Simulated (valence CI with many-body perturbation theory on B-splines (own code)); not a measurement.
E1 line list for Cf XCI

Level of theory: valence CI with perturbative core correlation (CI+MBPT): six valence electrons over a frozen Dirac-Fock core [He], a basis of 9 s, 9 p, 8 d, 6 f, 3 g, 1 h functions for each j, with the one-electron correlation potential Σ1, the two-electron term Σ2, the three-electron term Σ3, Breit, model QED; selected CI, second order for the rest, scaled by the run's own slope (own B-spline code, finite nucleus).

No measured spectrum was set against this ion. As an estimate, large intervals hold to a few tenths of a per cent, small ones and those within an open d or f shell to about a per cent. Among the levels kept, up to 1800 cm⁻¹ of a level comes from second order outside the variational space, and about a tenth of that is noise between levels of different J, which matters for small intervals.

Lines 51 to 100 of 219 in falling wavelength, among levels below 21468 eV, chosen from the strongest by gf and those to the six lowest levels. Wavelengths and rates use the calculated energies. Electric multipoles are in the length gauge with retardation, E1 and E2 with the static RPA response of the core. Weak lines are less certain than strong ones. Lines between different terms over intervals too small for the method are left out, as are lines whose strength nearly cancels. The highest levels of a list are the least certain.

Levels are named by their leading jj configuration (3d3/2^4 stands for four electrons in 3d with j = 3/2), which in mixed levels can hold well under half, so a name can repeat and another be missing. Letters in brackets count levels of one name in rising energy.

```csv
λ vac (nm),Upper,Lower,A (s⁻¹),log gf,Branch %
2.326,(2s^2 2p1/2^2 2p3/2 3d5/2) J=2,(2s^2 2p1/2^2 2p3/2 3p3/2) J=3,1.72e+10,-2.16,0.0
2.295,(2s 2p1/2^2 2p3/2^2 3s) J=3,(2s^2 2p1/2 2p3/2^2 3s) J=3,3.70e+10,-1.69,0.0
2.264,(2s 2p1/2^2 2p3/2^2 3p1/2) J=1 [a],(2s^2 2p1/2 2p3/2^2 3p1/2) J=0,3.75e+10,-2.06,0.0
2.244,(2s^2 2p1/2^2 2p3/2 3d5/2) J=3,(2s^2 2p1/2^2 2p3/2 3p3/2) J=3,1.53e+11,-1.09,0.0
2.222,(2s 2p1/2^2 2p3/2^2 3p1/2) J=3,(2s^2 2p1/2 2p3/2^2 3p1/2) J=3,3.96e+10,-1.69,0.0
2.213,(2s 2p1/2^2 2p3/2^2 3s) J=3,(2s^2 2p1/2 2p3/2^2 3s) J=2 [a],3.91e+10,-1.70,0.0
2.211,(2s 2p1/2^2 2p3/2^2 3p1/2) J=2 [a],(2s^2 2p1/2 2p3/2^2 3p1/2) J=3,8.19e+09,-2.52,0.0
2.175,(2s 2p1/2^2 2p3/2^2 3p1/2) J=3,(2s^2 2p1/2 2p3/2^2 3p1/2) J=2 [a],2.92e+10,-1.84,0.0
2.166,(2s^2 2p1/2^2 2p3/2 3d5/2) J=1,(2s^2 2p1/2^2 2p3/2 3p3/2) J=1,4.13e+11,-1.06,0.0
2.165,(2s 2p1/2^2 2p3/2^2 3p1/2) J=2 [a],(2s^2 2p1/2 2p3/2^2 3p1/2) J=2 [a],4.19e+10,-1.83,0.0
2.163,(2s 2p1/2^2 2p3/2^2 3s) J=2 [a],(2s^2 2p1/2 2p3/2^2 3s) J=2 [b],3.29e+10,-1.94,0.0
2.142,(2s 2p1/2^2 2p3/2^2 3p1/2) J=2 [a],(2s^2 2p1/2 2p3/2^2 3p1/2) J=1 [a],6.28e+10,-1.67,0.0
2.100,(2s 2p1/2^2 2p3/2^2 3s) J=2 [a],(2s^2 2p1/2 2p3/2^2 3s) J=1 [a],4.77e+10,-1.80,0.0
2.020,(2s 2p1/2^2 2p3/2^2 3s) J=1 [a],(2s^2 2p1/2 2p3/2^2 3s) J=1 [b],8.11e+10,-1.83,0.0
2.010,(2s 2p1/2^2 2p3/2^2 3s) J=1 [a],(2s^2 2p1/2 2p3/2^2 3s) J=0,2.43e+10,-2.35,0.0
1.967,(2s 2p1/2^2 2p3/2^3) J=2,(2s^2 2p1/2 2p3/2^3) J=2,7.60e+10,-1.66,0.0
1.963,(2s 2p1/2^2 2p3/2^2 3p1/2) J=1 [a],(2s^2 2p1/2 2p3/2^2 3p1/2) J=1 [b],8.89e+10,-1.81,0.0
1.952,(2s 2p1/2^2 2p3/2^2 3p1/2) J=0,(2s^2 2p1/2 2p3/2^2 3p1/2) J=1 [b],2.01e+11,-1.94,0.1
1.951,(2s 2p1/2 2p3/2^4) J=1,(2s^2 2p3/2^4) J=0,9.11e+10,-1.81,0.0
1.924,(2s 2p1/2^2 2p3/2^2 3p1/2) J=1 [b],(2s^2 2p1/2 2p3/2^2 3p1/2) J=2 [b],6.88e+10,-1.94,0.0
1.922,(2s 2p1/2^2 2p3/2^2 3p1/2) J=2 [b],(2s^2 2p1/2 2p3/2^2 3p1/2) J=2 [b],2.96e+10,-2.09,0.0
1.920,(2s 2p1/2^2 2p3/2^3) J=2,(2s^2 2p1/2 2p3/2^3) J=1,8.33e+10,-1.64,0.0
1.837,(2s 2p1/2^2 2p3/2^2 3s) J=0,(2s^2 2p1/2 2p3/2^2 3s) J=1 [b],1.22e+11,-2.21,0.0
1.758,(2s 2p1/2^2 2p3/2^2 3s) J=1 [b],(2s^2 2p1/2 2p3/2^2 3s) J=2 [b],1.22e+11,-1.77,0.0
1.716,(2s 2p1/2^2 2p3/2^2 3s) J=1 [b],(2s^2 2p1/2 2p3/2^2 3s) J=1 [a],3.33e+10,-2.36,0.0
1.716,(2s 2p1/2^2 2p3/2^2 3p1/2) J=2 [b],(2s^2 2p1/2 2p3/2^2 3p1/2) J=3,1.80e+11,-1.40,0.0
1.691,(2s 2p1/2^2 2p3/2^2 3s) J=2 [b],(2s^2 2p1/2 2p3/2^2 3s) J=3,1.38e+11,-1.53,0.0
1.690,(2s 2p1/2^2 2p3/2^2 3p1/2) J=1 [b],(2s^2 2p1/2 2p3/2^2 3p1/2) J=2 [a],8.56e+10,-1.96,0.0
1.688,(2s 2p1/2^2 2p3/2^2 3p1/2) J=2 [b],(2s^2 2p1/2 2p3/2^2 3p1/2) J=2 [a],2.08e+10,-2.35,0.0
1.675,(2s 2p1/2^2 2p3/2^2 3p1/2) J=1 [b],(2s^2 2p1/2 2p3/2^2 3p1/2) J=1 [a],3.71e+10,-2.33,0.0
1.646,(2s 2p1/2^2 2p3/2^2 3s) J=2 [b],(2s^2 2p1/2 2p3/2^2 3s) J=2 [a],3.40e+10,-2.16,0.0
1.634,(2p1/2^2 2p3/2^4) J=0,(2s 2p1/2 2p3/2^4) J=1,6.38e+11,-1.59,0.1
1.632,(2s 2p1/2^2 2p3/2^3) J=1,(2s^2 2p1/2 2p3/2^3) J=2,2.20e+11,-1.58,0.0
1.599,(2s 2p1/2^2 2p3/2^3) J=1,(2s^2 2p1/2 2p3/2^3) J=1,5.05e+10,-2.24,0.0
0.7147,(2s^2 2p1/2^2 2p3/2 3d3/2) J=2,(2s^2 2p1/2^2 2p3/2 3p1/2) J=1,9.94e+12,-0.42,1.8
0.7144,(2s^2 2p1/2^2 2p3/2 3d3/2) J=2,(2s^2 2p1/2^2 2p3/2 3p1/2) J=2,9.80e+12,-0.43,1.7
0.7105,(2s^2 2p1/2^2 2p3/2 3d3/2) J=3,(2s^2 2p1/2^2 2p3/2 3p1/2) J=2,2.01e+13,0.03,9.0
0.7093,(2s^2 2p1/2^2 2p3/2 3p3/2) J=1,(2s^2 2p1/2^2 2p3/2 3s) J=1,2.36e+13,-0.27,67.4
0.7078,(2s^2 2p1/2^2 2p3/2 3d3/2) J=1,(2s^2 2p1/2^2 2p3/2 3p1/2) J=1,1.68e+13,-0.42,1.2
0.7075,(2s^2 2p1/2^2 2p3/2 3d3/2) J=1,(2s^2 2p1/2^2 2p3/2 3p1/2) J=2,3.51e+12,-1.10,0.3
0.7045,(2s^2 2p1/2^2 2p3/2 3p3/2) J=3,(2s^2 2p1/2^2 2p3/2 3s) J=2,2.92e+13,0.18,82.7
0.7039,(2s^2 2p1/2^2 2p3/2 3p3/2) J=1,(2s^2 2p1/2^2 2p3/2 3s) J=2,4.96e+12,-0.96,14.2
0.7035,(2s^2 2p1/2^2 2p3/2 3d3/2) J=0,(2s^2 2p1/2^2 2p3/2 3p1/2) J=1,2.07e+13,-0.81,99.9
0.6923,(2s^2 2p1/2^2 2p3/2 3p3/2) J=2,(2s^2 2p1/2^2 2p3/2 3s) J=1,1.57e+13,-0.25,45.4
0.6871,(2s^2 2p1/2^2 2p3/2 3p3/2) J=2,(2s^2 2p1/2^2 2p3/2 3s) J=2,1.56e+13,-0.26,45.3
0.6770,(2s^2 2p1/2^2 2p3/2 3p3/2) J=0,(2s^2 2p1/2^2 2p3/2 3s) J=1,3.34e+13,-0.64,68.3
0.5858,(2s^2 2p1/2^2 2p3/2 3d5/2) J=3,(2s^2 2p1/2^2 2p3/2 3p1/2) J=2,5.43e+10,-2.71,0.0
0.2624,(2s^2 2p3/2^4) J=0,(2s 2p1/2^2 2p3/2^3) J=1,1.72e+12,-2.75,37.9
0.2183,(2s^2 2p1/2 2p3/2^2 3p1/2) J=2 [b],(2s^2 2p1/2^2 2p3/2 3s) J=1,8.95e+11,-2.50,6.2
0.2178,(2s^2 2p1/2 2p3/2^2 3p1/2) J=2 [b],(2s^2 2p1/2^2 2p3/2 3s) J=2,4.96e+11,-2.75,3.4
```

The run behind this took 3.9 min on one thread of Intel Xeon at 2.3 GHz. The host was shared, so the time is rough.
